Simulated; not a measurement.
Results of a calculation; reference values are marked as such.
Removal energies from the copernicium ion Cn8+, [Rn] 5f14 6d4, by Delta-SCF beside the eigenvalue of the level emptied. Level of theory: scalar-relativistic Kohn-Sham, PBEsol, spin-polarised, spherical densities, finite nucleus; Fermi nuclear charge, rms radius of each element as measured or else 0.836 A^(1/3) + 0.57 fm (a radial shooting solver on a logarithmic mesh with Libxc functionals). Open shells are filled with parallel spins first.

removed from              final configuration  Delta-SCF (eV)  -eigenvalue (eV)
6d                              [Rn] 5f14 6d3          119.50            111.84
6p                          [Hg] 5f14 6p5 6d4          178.34            169.45
5f                              [Rn] 5f13 6d4          198.71            185.99
6s            [Xe] 4f14 5d10 5f14 6s1 6p6 6d4          257.89            247.56

Time and hardware: 5 timed runs behind this took 0.52 to 0.55 s of wall time each (median 0.54 s), on one thread (processor not recorded).
